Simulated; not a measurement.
Values are calculated unless marked as measured or tabulated.
Ru IV, configuration [Kr] 4d4.5 5p0.5 (fractional occupations, a model configuration). Code: a radial shooting solver on a logarithmic mesh with Libxc functionals. Model: Dirac Kohn-Sham, LDA (Slater exchange, Perdew-Wang correlation), spin-unpolarised, spherical densities, point nucleus; open shells fill j = l - 1/2 first.

Normalised radial functions P(r) = r R(r) (large component), r in bohr:

| r | 3d5/2 |
|---|---|
| 0.005494 | 0.0003 |
| 0.006345 | 0.0005 |
| 0.007327 | 0.0008 |
| 0.008462 | 0.0011 |
| 0.009695 | 0.0017 |
| 0.0112 | 0.0025 |
| 0.01293 | 0.0038 |
| 0.01493 | 0.0057 |
| 0.01725 | 0.0085 |
| 0.01992 | 0.0126 |
| 0.02282 | 0.0181 |
| 0.02635 | 0.0265 |
| 0.03044 | 0.0385 |
| 0.03515 | 0.0555 |
| 0.04059 | 0.0792 |
| 0.04651 | 0.1099 |
| 0.05371 | 0.1535 |
| 0.06203 | 0.2117 |
| 0.07164 | 0.2876 |
| 0.08273 | 0.3842 |
| 0.09555 | 0.5037 |
| 0.1095 | 0.6380 |
| 0.1264 | 0.8009 |
| 0.146 | 0.9795 |
| 0.1686 | 1.1638 |
| 0.1947 | 1.3393 |
| 0.2249 | 1.4878 |
| 0.2577 | 1.5859 |
| 0.2976 | 1.6287 |
| 0.3436 | 1.5979 |
| 0.3969 | 1.4917 |
| 0.4583 | 1.3189 |
| 0.5251 | 1.1116 |
| 0.6064 | 0.8699 |
| 0.7004 | 0.6328 |
| 0.8088 | 0.4242 |
| 0.9341 | 0.2595 |
| 1.079 | 0.1433 |
| 1.236 | 0.0735 |
| 1.427 | 0.0320 |
| 1.648 | 0.0120 |
| 1.904 | 0.0038 |
| 2.199 | 0.0010 |
| 2.539 | 0.0002 |
| 2.909 | 0.0000 |
| 3.36 | 0.0000 |
| 3.88 | 0.0000 |
| 4.481 | 0.0000 |
| 5.175 | 0.0000 |
| 5.977 | 0.0000 |
| 6.847 | 0.0000 |
| 7.908 | 0.0000 |
| 9.133 | 0.0000 |

3d5/2: eigenvalue -310.23 eV, 0 radial nodes, <r> = 0.386 bohr, 90 % of the charge inside 0.614 bohr.

Time and hardware: the calculation behind this took 0.18 s of wall time on one thread (processor not recorded).
